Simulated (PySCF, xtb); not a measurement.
C₃H₁₀OSi₂, SMILES CC(=O)[SiH2]C[SiH3].

GFN2-xTB (xtb 6.7.1) at its own geometry gives an orbital gap of 2.74 eV and a dipole moment of 2.32 D.

The structure is a stationary point at PBE0-D3(BJ)/def2-SVP. The structure was generated by enumeration, and PubChem lists no compound with its InChIKey, so it may never have been made. One conformer was computed; it need not be the lowest.

What does PySCF with ωB97X/def2-TZVP give? (Estimate from the structure and the level; the computed values follow.)

gap 10.40 eV (levels -9.26 and 1.13 eV), dipole 2.04 D.
